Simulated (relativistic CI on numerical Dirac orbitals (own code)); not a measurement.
Line list: Forbidden lines, Mc LVI

Method of calculation: Dirac-Coulomb-Breit CI, KLI orbitals optimised for each configuration, model QED (radiative potential, 1s self-energy scaled to tabulated hydrogen-like ionisation energies up to Z = 110 and extrapolated), unscaled Slater integrals (own radial code, finite nucleus).

CI space (outside the closed core [Kr]): 4d10.4f14, 4d10.4f13.5s, 4d10.4f12.5s2, 4d10.4f13.5p, 4d10.4f12.5s.5p, 4d9.4f14.5s, 4d9.4f13.5s2, 4d10.4f13.5d, 4d10.4f12.5s.5d, 4d10.4f12.5p2, 4d9.4f13.5s.5p, 4d9.4f14.5p, 4d10.4f13.5f, 4d10.4f12.5p.5d, 4d8.4f14.5s2, 4d10.4f13.6s. Levels of other configurations are missing.

```csv
λ vac (Å),Lower,Upper,Type,A (s⁻¹),log gf
13.603,4d10.4f13.5s 3F°_4 [2],4d10.4f12.5s.5p 3P°_2 [132],E2,1.02e+09,-3.85
13.609,4d10.4f13.5s 3F°_3 [5],4d10.4f12.5s.5p 1P°_1 [182],E2,8.65e+08,-4.14
13.716,4d10.4f13.5s 3F°_4 [2],4d10.4f12.5s.5p 3H°_6 [127],E2,1.41e+08,-4.29
13.727,4d10.4f13.5s 1F°_3 [3],4d10.4f12.5s.5p 3F°_2 [129],E2,8.58e+08,-3.92
13.732,4d10.4f13.5s 3F°_4 [2],4d10.4f12.5s.5p 3F°_4 [125],E2,7.43e+08,-3.72
13.739,4d10.4f13.5s 3F°_3 [5],4d10.4f12.5s.5p 1F°_3 [170],E2,8.89e+08,-3.75
13.755,4d10.4f13.5s 3F°_4 [2],4d10.4f12.5s.5p 3G°_4 [124],E2,3.23e+08,-4.08
13.776,4d10.4f13.5s 1F°_3 [3],4d10.4f12.5s.5p 3G°_4 [124],E2,1.66e+09,-3.37
13.809,4d10.4f13.5s 3F°_2 [4],4d10.4f12.5s.5p 5G°_3 [160],E2,6.18e+08,-3.91
19.865,4d10.4f13.5s 3F°_2 [4],4d10.4f12.5s.5p 3P°_0 [83],E2,1.89e+08,-4.95
20.361,4d10.4f13.5s 3F°_4 [2],4d10.4f12.5s.5p 3K°_6 [59],E2,8.48e+07,-4.16
20.475,4d10.4f13.5s 3F°_2 [4],4d10.4f12.5s.5p 3F°_2 [76],E2,1.27e+08,-4.40
20.806,4d10.4f13.5s 3F°_4 [2],4d10.4f12.5s.5p 5I°_5 [47],E2,4.09e+07,-4.54
20.855,4d10.4f13.5s 1F°_3 [3],4d10.4f12.5s.5p 5I°_5 [47],E2,1.64e+07,-4.93
35.320,4d10.4f12.5s.5p 3D°_2 [41],4d10.4f12.5s.5p 3P°_0 [137],E2,4.98e+07,-5.03
36.007,4d10.4f12.5s.5p 5G°_6 [30],4d10.4f12.5s.5p 5I°_8 [120],E2,7.47e+07,-3.61
36.043,4d10.4f12.5s.5p 3K°_6 [59],4d10.4f12.5s.5p 3K°_8 [175],E2,4.62e+07,-3.82
36.192,4d10.4f12.5s.5p 3D°_1 [42],4d10.4f12.5s.5p 3P°_0 [137],M1,1.55e+08,-4.52
36.212,4d10.4f12.5s.5p 3H°_6 [36],4d10.4f12.5s.5p 3H°_6 [127],M1,6.11e+07,-3.81
36.213,4d10.4f12.5s.5p 3F°_2 [44],4d10.4f12.5s.5p 3P°_0 [137],E2,9.11e+07,-4.75
36.893,4d10.4f12.5s.5p 3K°_7 [64],4d10.4f12.5s.5p 3K°_8 [175],E2,3.12e+07,-3.97
36.893,4d10.4f12.5s.5p 3K°_7 [64],4d10.4f12.5s.5p 3K°_8 [175],M1,1.52e+08,-3.28
36.917,4d10.4f12.5s.5p 3I°_7 [35],4d10.4f12.5s.5p 5I°_8 [120],E2,3.18e+07,-3.96
36.917,4d10.4f12.5s.5p 3I°_7 [35],4d10.4f12.5s.5p 5I°_8 [120],M1,1.52e+08,-3.28
36.935,4d10.4f12.5s.5p 3H°_6 [66],4d10.4f12.5s.5p 3K°_8 [175],E2,4.93e+07,-3.77
36.997,4d10.4f12.5s.5p 3H°_6 [36],4d10.4f12.5s.5p 5I°_8 [120],E2,2.53e+07,-4.05
272.25,4d10.4f12.5s2 3H_5 [18],4d10.4f12.5s2 3H_4 [28],M1,1.14e+06,-3.94
274.87,4d10.4f13.5s 3F°_4 [2],4d10.4f13.5s 3F°_3 [5],M1,6.71e+05,-4.27
288.59,4d10.4f12.5s2 3H_6 [10],4d10.4f12.5s2 3H_5 [18],M1,1.00e+06,-3.86
291.14,4d10.4f13.5s 1F°_3 [3],4d10.4f13.5s 3F°_2 [4],M1,6.59e+05,-4.38
```

Terms are leading LS components. Brackets give the number of a level in order of energy, since labels repeat. The list gives strong lines, with weight on those to low levels, among the lowest 200 of 1500 levels, so that lines to higher ones, which can be the strongest, are missing. Levels whose partners in the same complex of configurations lie outside the list can be far off, and so can their lines. Rates are taken at the computed energies, electric ones in the length gauge.

At this charge energies of transitions that change n are usually good to better than 1 %, and those within a shell (Δn = 0) to a few per cent.

From the table, what is the radiative lifetime of 4d10.4f12.5s.5p 5I°_8?

The listed rates from this level add up to about 2.83e+08 s⁻¹, 100 % of its decay; with all channels τ = 3.52e-09 s.

LS names give the leading component of a level, which can be under half, so a name can repeat, a term be missing and a line seem to break the LS rules.

The run behind this took 1.1 s on one thread (processor not recorded).
